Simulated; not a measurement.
The gradient vanishes at this geometry of [BiCl2]+ (point group D∞h).

```xyz
3

Bi     0.0000     0.0000     0.0000
Cl     0.0000     0.0000     2.4735
Cl     0.0000     0.0000    -2.4735
```
Charge +1, spin multiplicity 1.

Problem. Is this stationary point a minimum or a saddle point for PBE/def2-TZVP with def2 ECPs, restricted as run? Give the evidence from the Hessian.

Solution. Saddle of order 2, 124i, 124i cm⁻¹. Modes (cm⁻¹): 124i, 124i, 309, 326. The lowest imaginary mode moves mainly Cl2, Cl3. Stepping along it and relaxing lowers the energy by 33.2 kcal/mol: the bonds are kept, in a shape that is bent, 100° (that point against this one: Bi–Cl 2.37 against 2.47 Å; sorted bond angles differing by up to 80°), and the point group is then C2v (minimum). Spin–orbit coupling is left out, which matters for heavy atoms.
